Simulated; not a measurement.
The einsteinium ion Es3+, 96 electrons, occupied as [Rn] 5f10.

Calculated with a radial shooting solver on a logarithmic mesh with Libxc functionals: Dirac Kohn-Sham, LDA (Slater exchange, Perdew-Zunger correlation), spin-unpolarised, spherical densities, finite nucleus; open shells fill j = l - 1/2 first; Fermi nuclear charge, rms radius 5.85 fm (estimated from 0.836 A^(1/3) + 0.57 fm).

Energy parts (eV):
total: -923869.05
kinetic: 1180250.95
electron-nucleus: -2427987.24
Hartree: 338355.77
exchange-correlation: -14488.54

Orbitals (lengths in bohr, moments of r in powers of bohr; <r^-3> diverges for s and p1/2; r(90%) holds 90 % of the orbital's charge):
orbital	occ.	eigenvalue (eV)	r(90%)	<r^-3>	<r^2>	<r>
1s1/2	2	-138517.7	0.0228	-	0.0002118	0.01221
2s1/2	2	-26645.23	0.0802	-	0.003079	0.05035
2p1/2	2	-25806.38	0.0689	-	0.002078	0.04026
2p3/2	4	-20263.25	0.0838	46260	0.003234	0.05149
3s1/2	2	-6901.403	0.195	-	0.01999	0.1316
3p1/2	2	-6507.994	0.187	-	0.01777	0.1229
3p3/2	4	-5206.579	0.214	11850	0.02381	0.1430
3d3/2	4	-4582.053	0.191	2126	0.01769	0.1227
3d5/2	6	-4329.820	0.198	1562	0.01927	0.1285
4s1/2	2	-1851.130	0.407	-	0.09130	0.2841
4p1/2	2	-1667.939	0.408	-	0.09004	0.2809
4p3/2	4	-1316.013	0.461	3256	0.1160	0.3196
4d3/2	4	-1024.893	0.464	557.5	0.1131	0.3134
4d5/2	6	-962.0390	0.479	397.2	0.1211	0.3245
4f5/2	6	-578.0540	0.473	102.5	0.1101	0.3076
4f7/2	8	-560.7043	0.480	94.95	0.1138	0.3129
5s1/2	2	-446.4715	0.815	-	0.3741	0.5782
5p1/2	2	-370.9167	0.847	-	0.3989	0.5957
5p3/2	4	-279.9649	0.962	836.2	0.5148	0.6770
5d3/2	4	-168.9514	1.08	122.4	0.6246	0.7415
5d5/2	6	-155.4426	1.12	85.49	0.6725	0.7694
6s1/2	2	-86.6436	1.80	-	1.791	1.266
6p1/2	2	-63.8281	2.01	-	2.199	1.400
6p3/2	4	-49.0202	2.37	128.2	3.034	1.644
5f5/2	6	-34.7093	1.72	11.87	1.412	1.081
5f7/2	4	-32.8023	1.77	10.65	1.502	1.113
6d3/2	0	-24.3333	3.34	10.39	5.805	2.261
7s1/2	0	-24.2838	4.14	-	9.561	2.936
6d5/2	0	-23.2100	3.48	7.085	6.298	2.357
7p1/2	0	-18.8521	4.78	-	12.66	3.373
7p3/2	0	-16.2696	5.41	24.21	16.27	3.823
6f5/2	0	-8.9214	7.16	0.4110	26.53	4.841
6f7/2	0	-8.8539	7.23	0.4021	27.14	4.897

The highest occupied level is 5f7/2 at -32.802 eV. The electron density at the nucleus is 1.115e+07 e/bohr^3. For comparison, the ionisation energy in NIST's Atomic Spectra Database is 38.8 eV (semi-empirical). In exact Kohn-Sham theory the highest level is minus the ionisation energy, but local and semilocal functionals leave it too shallow, through self-interaction and a potential that decays too fast; potentials with the right tail come closer. The density falls to 0.001 e/bohr^3 at r = 3.35 bohr.

Beside tabulated values, note that spin-unpolarised runs miss the spin-polarisation part of the exchange energy of open shells.

Time and hardware: the run behind this took 0.21 s (wall time) on one thread (processor not recorded).
